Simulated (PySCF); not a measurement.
Calculated NMR parameters of C=C(C#N)[C@@H]1[SiH2][C@@H]1C

```yaml
Formula: C6H9NSi
SMILES: C=C(C#N)[C@@H]1[SiH2][C@@H]1C
Point_group_of_the_computed_structure: C1
Degrees_of_unsaturation: 4
Carbon_signals: 6
Proton_signals: 7
```

Structure with atom numbers: `[CH2:1]=[C:2]([C:3]#[N:4])[C@@H:5]1[SiH2:6][C@@H:7]1[CH3:8]`; H(Xn) means a hydrogen on atom n. Ha(Si6) is cis to C2 on the ring; Ha(C1) is cis to C3; Hb(Si6) is trans to C2 on the ring; Hb(C1) is trans to C3.

PySCF calculation with geometry: GFN2-xTB and GIAO PBE0/pcSseg-1 shieldings; non-relativistic, no solvent model, one conformer, averaged over atoms made equivalent by symmetry, fast rotation or ring inversion.

Shifts are taken against calculated references (same method and geometry level): TMS for $^{1}$H (σ = 31.72 ppm) and $^{13}$C (σ = 186.93 ppm) and $^{29}$Si (σ = 349.16 ppm); $^{15}$N (σ = 267.73 ppm) vs NH3.

| carbon | δC, type | δH (multiplicity) | HMBC from (2–3 bonds) | span of the C tensor (ppm) |
| --- | --- | --- | --- | --- |
| C1 | 136.7, CH2 | Ha(C1) 6.17 (m); Hb(C1) 6.14 (m) | H(C5) | 226 |
| C2 | 132.3, C | – | Ha(C1), Hb(C1), Ha(Si6), Hb(Si6), H(C5), H(C7) | 220 |
| C3 | 125.5, C | – | Ha(C1), Hb(C1), H(C5) | 354 |
| C5 | 25.2, CH | 2.11 (m) | Ha(C1), Hb(C1), Ha(Si6), Hb(Si6), H(C8), H(C7) | 77 |
| C7 | 15.9, CH | 1.47 (m) | Ha(Si6), Hb(Si6), H(C5), H(C8) | 48 |
| C8 | 14.3, CH3 | 1.75 (d) | Ha(Si6), Hb(Si6), H(C5), H(C7) | 23 |

Other nuclei:
```
  atoms    nucleus                                                environment  δ (ppm)  σ (ppm)
Ha(Si6)    $^{1}$H  hydrogen on a silicon bonded to 2 C, in a 3-membered ring     3.19    28.52
Hb(Si6)    $^{1}$H  hydrogen on a silicon bonded to 2 C, in a 3-membered ring     2.87    28.85
    Si6  $^{29}$Si           silicon bonded to 2 C, 2 H, in a 3-membered ring   -129.9    479.0
     N4   $^{15}$N                                           nitrile nitrogen    320.4    -52.7
```

1. Carbon types of the structure: 2 × C, 2 × CH, 1 × CH2, 1 × CH3, leaving 2 H on heteroatoms.
2. δC 136.7: terminal =CH2 carbon; an sp2 carbon of a C=C bond.
3. δC 132.3: fully substituted alkene carbon; as expected for a trigonal carbon in a double bond.
4. δC 125.5: nitrile carbon; typical of a nitrile.
5. δC 25.2, 15.9: three-membered-ring carbon; carbons of three-membered rings are unusually shielded.
6. δC 14.3: methyl carbon; saturated and bonded to C and H only.

Shifts are as computed. Against solution values, carbons near 30 ppm lie about +3 ppm off and those near 130 ppm about +5 ppm. Of 1211 compounds with measured shifts, 218 miss one by over three times the rms of a fit or turn the order of signals round; such compounds aren't used in these exercises. Experimental scales use liquid or dissolved standards, which lie at an offset from isolated NH3 (liquid NH3: subtract about 20 ppm). Unscaled 15N shifts of sp2 nitrogen come out 20 to 40 ppm too high even then. No couplings were computed; multiplicities are counted from neighbouring protons, with m where these are inequivalent, close in shift, in a saturated or five-membered ring or joined by F or P, and br s for small geminal =CH2 splittings.

The PBE0/pcSseg-1 NMR shielding run behind this (17 atoms in its input) took 50 s on one thread (processor not recorded).
